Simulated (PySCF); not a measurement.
# Variants of one PySCF input: ZnP

Base input, run as `OMP_NUM_THREADS=1 python input.py` with PySCF 2.14:

```python
from pyscf import gto, scf, mp

mol = gto.M(
    atom='Zn 0 0 0; P 0 0 2.142',
    basis='x2c-svpall',
    charge=0,
    spin=3,
    verbose=4,
)
mf = scf.UHF(mol)
mf = mf.sfx2c1e()
mf.kernel()
mp.MP2(mf, frozen=10).kernel()
mf.dip_moment()
print('orbital energies (hartree):', [e[max(0, n-3):n+3].round(4) for e, n in zip(mf.mo_energy, mol.nelec)])
```

Base result: E(SCF) = -2135.326386 Eh, 11 cycles, E(MP2) − E(SCF) = -0.43353 Eh, ⟨S²⟩ = 3.770, μz(SCF) = -1.40 D. The bond length is a typed value, not an optimised one. No search for the lowest solution was made.

Hardware: Intel Xeon Platinum 8259CL @ 2.50GHz, 1 thread, shared host. Wall time 2 s, peak memory 0.14 GiB.

Each row names what differs from the base; energies in brackets are changes from the base.

```tsv
change	result	wall time (s)
geometry: bond 2.142 → bond 2.399	E(SCF) = -2135.341641 Eh (-0.4151 eV), 12 cycles, E(MP2) − E(SCF) = -0.42942 Eh, ⟨S²⟩ = 3.787, μz(SCF) = -1.59 D	1.9
basis set: x2c-svpall → ano-rcc-vdzp	E(SCF) = -2135.785465 Eh (-12.4922 eV), 12 cycles, E(MP2) − E(SCF) = -0.61804 Eh, ⟨S²⟩ = 3.770, μz(SCF) = -1.01 D	9.7
geometry: bond 2.142 → bond 1.992	E(SCF) = -2135.300240 Eh (+0.7115 eV), 11 cycles, E(MP2) − E(SCF) = -0.43773 Eh, ⟨S²⟩ = 3.766, μz(SCF) = -1.10 D	2.2
geometry: bond 2.142 → bond 2.206	E(SCF) = -2135.332714 Eh (-0.1722 eV), 11 cycles, E(MP2) − E(SCF) = -0.43219 Eh, ⟨S²⟩ = 3.773, μz(SCF) = -1.50 D	3.3
basis set: x2c-svpall → lanl2dz; core potential: off → on; spin-free X2C: on → off; frozen orbitals: 10 → 0	E(SCF) = -69.792142 Eh, 15 cycles, E(MP2) − E(SCF) = -0.19673 Eh, ⟨S²⟩ = 3.766, μz(SCF) = -1.54 D	1.2
initial guess: minao → random (no such guess here, so PySCF falls back to its default)	E(SCF) = -2135.326386 Eh (+0.0000 eV), 11 cycles, E(MP2) − E(SCF) = -0.43353 Eh, ⟨S²⟩ = 3.770, μz(SCF) = -1.40 D	2
spin (2S): 3 → 5 [a high spin state]	E(SCF) = -2135.046036 Eh (+7.6287 eV), 14 cycles, E(MP2) − E(SCF) = -0.40813 Eh, ⟨S²⟩ = 8.753, μz(SCF) = 4.24 D	1.9
PCM solvent, dielectric constant: none → 32.6; step after the SCF: mp2 → analyze	E(SCF) = -2135.341271 Eh (-0.4050 eV), 12 cycles, ⟨S²⟩ = 3.768, μz(SCF) = -2.90 D	4.8
SCF type: UHF → RHF [runs as restricted open-shell]	E(SCF) = -2135.320334 Eh (+0.1647 eV), 11 cycles, E(MP2) − E(SCF) = -0.43580 Eh, μz(SCF) = -1.45 D	2.1
geometry: bond 2.142 → bond 2.292	E(SCF) = -2135.338175 Eh (-0.3208 eV), 11 cycles, E(MP2) − E(SCF) = -0.43074 Eh, ⟨S²⟩ = 3.778, μz(SCF) = -1.58 D	2.8
functional: none (Hartree–Fock) → lc_wpbe; SCF type: UHF → UKS; step after the SCF: mp2 → analyze	E(SCF) = -2137.233288 Eh, 11 cycles, ⟨S²⟩ = 3.763, μz(SCF) = -0.94 D	10
frozen orbitals: 10 → 0	E(SCF) = -2135.326386 Eh (+0.0000 eV), 11 cycles, E(MP2) − E(SCF) = -0.45679 Eh, ⟨S²⟩ = 3.770, μz(SCF) = -1.40 D	1.9
spin (2S): 3 → 1 [an earlier cycle lay lower, so not the lowest solution of its kind]	E(SCF) = -2135.280229 Eh (+1.2560 eV), E(MP2) − E(SCF) = -0.46081 Eh, ⟨S²⟩ = 0.778, μz(SCF) = -4.87 D	2
length unit: angstrom → bohr [unsound on purpose]	E(SCF) = -2133.642478 Eh (+45.8215 eV), 12 cycles, E(MP2) − E(SCF) = -0.47280 Eh, ⟨S²⟩ = 3.758, μz(SCF) = 0.94 D	2
step after the SCF: mp2 → tdhf; number of roots: default → 8	E(SCF) = -2135.326386 Eh (+0.0000 eV), 11 cycles, ⟨S²⟩ = 3.770, μz(SCF) = -1.40 D, first excitations without spin–orbit coupling 2.18, 2.18, 4.31, 4.57, 4.57 eV	18
basis set: x2c-svpall → 6-31g(3d) [unsound on purpose]	stops with BasisNotFoundError (Basis set not found for Zn in 6-31g(3d))	0.83
```

**Question.** Order these changes by how far they move the SCF energy from the base, largest first: (1) PCM solvent, dielectric constant: none → 32.6; step after the SCF: mp2 → analyze; (2) geometry: bond 2.142 → bond 1.992; (3) geometry: bond 2.142 → bond 2.292; (4) geometry: bond 2.142 → bond 2.399.

**Answer.** (2) +0.7115 eV, (4) -0.4151 eV, (1) -0.4050 eV, (3) -0.3208 eV.
